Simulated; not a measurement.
Geometry optimisation, DFT PBE-D3(BJ), scalar-relativistic, plane waves, PAW.

input.yaml

```yaml
crystal:
  lattice:
    - [7.67918, 0.0, 0.0]
    - [3.83959, 6.650365, 0.0]
    - [0.0, 0.0, 19.868765]
  atoms:
    - { symbol: H, position: [0.1666667, 0.1666667, 0.0503303] }
    - { symbol: H, position: [0.6666667, 0.1666667, 0.0503303] }
    - { symbol: H, position: [0.1666667, 0.6666667, 0.0503303] }
    - { symbol: H, position: [0.6666667, 0.6666667, 0.0503303] }
    - { symbol: Si, position: [0.1666667, 0.1666667, 0.1258256] }
    - { symbol: Si, position: [0.6666667, 0.1666667, 0.1258256] }
    - { symbol: Si, position: [0.1666667, 0.6666667, 0.1258256] }
    - { symbol: Si, position: [0.6666667, 0.6666667, 0.1258256] }
    - { symbol: Si, position: [-0.1666667, 0.3333333, 0.1652721] }
    - { symbol: Si, position: [0.3333333, 0.3333333, 0.1652721] }
    - { symbol: Si, position: [-0.1666667, 0.8333333, 0.1652721] }
    - { symbol: Si, position: [0.3333333, 0.8333333, 0.1652721] }
    - { symbol: Si, position: [-0.1666667, 0.3333333, 0.2836116] }
    - { symbol: Si, position: [0.3333333, 0.3333333, 0.2836116] }
    - { symbol: Si, position: [-0.1666667, 0.8333333, 0.2836116] }
    - { symbol: Si, position: [0.3333333, 0.8333333, 0.2836116] }
    - { symbol: Si, position: [0.0, 0.0, 0.3230581] }
    - { symbol: Si, position: [0.5, 0.0, 0.3230581] }
    - { symbol: Si, position: [0.0, 0.5, 0.3230581] }
    - { symbol: Si, position: [0.5, 0.5, 0.3230581] }
    - { symbol: H, position: [0.0, 0.5, 0.3960369] }
    - { symbol: H, position: [0.5, 0.5, 0.3960369] }
    - { symbol: "N", position: [0.0012327, 0.4994396, 0.4695191] }
    - { symbol: F, position: [-0.1870832, 0.6659231, 0.479862] }
    - { symbol: F, position: [0.0230671, 0.3111267, 0.479862] }
    - { symbol: F, position: [0.1677141, 0.5212688, 0.479862] }
basis:
  ecutwfc: 420.0
kpoints:
  mp_grid: { grid: [2, 2, 1] }
hamiltonian:
  xc: pbe
  dispersion: d3bj
  pseudopotentials: { kind: paw, paw: { folder: soft_1 } }
scf:
  occupations: { method: gaussian, width: 0.05 }
  lower_state_search: "off"
relax:
  f_tol: 0.03
  max_steps: 60
  adjacent_minimum: "off"
  constraints: [{ sites: [0, 1, 2, 3, 4, 5, 6, 7] }]
```

Command:

```bash
$ dft run input.yaml --threads 2 --pin off --max-ram 5120MiB --backend cpu --events-out ev --progress --plain --runs-dir out
```

**Question.** Where does it end, and by what steps?

**Answer.** The run converged. Limits of this set-up: coarse k mesh, thin slab, slab without dipole correction. After 14 steps the energy has fallen by 3.578 eV; F26 moved furthest, 1.80 Å.

```tsv
step	energy less start (eV)	largest force component (eV/Å)	accepted
0	0.0000	4.452	yes
1	-1.7919	1.921	yes
2	-2.3432	2.853	yes
3	-2.8040	1.139	yes
4	-3.0256	0.349	yes
5	-3.1488	0.224	yes
6	-3.2215	0.206	yes
7	-3.2829	0.225	yes
8	-3.4485	0.465	yes
9	-3.5476	0.306	yes
10	-3.5698	0.143	yes
11	-3.5725	0.082	yes
12	-3.5768	0.046	yes
13	-3.5773	0.036	yes
14	-3.5777	0.011	yes
```

```xyz
26
Lattice="7.6792 0.0000 0.0000 3.8396 6.6504 0.0000 0.0000 0.0000 19.8688" Properties=species:S:1:pos:R:3
H 1.920 1.108 1.000
H 5.759 1.108 1.000
H 3.840 4.434 1.000
H 7.679 4.434 1.000
Si 1.920 1.108 2.500
Si 5.759 1.108 2.500
Si 3.840 4.434 2.500
Si 7.679 4.434 2.500
Si 0.001 2.218 3.219
Si 3.841 2.211 3.272
Si 1.928 5.543 3.269
Si 5.746 5.546 3.283
Si 0.024 2.178 5.557
Si 3.860 2.055 5.611
Si 1.809 5.490 5.650
Si 5.943 5.485 5.675
Si 0.038 -0.143 5.790
Si 3.878 -0.023 6.757
Si 1.970 3.239 6.334
Si 5.753 3.230 6.342
H 1.892 3.235 7.833
H 5.823 3.219 7.843
N 1.762 3.432 10.646
F 0.996 4.423 11.265
F 1.245 2.267 11.224
F 2.987 3.561 11.308
```

The run took 3 min on 2 threads of Arm Neoverse V1 (shared host), peak memory 1.3 GiB.
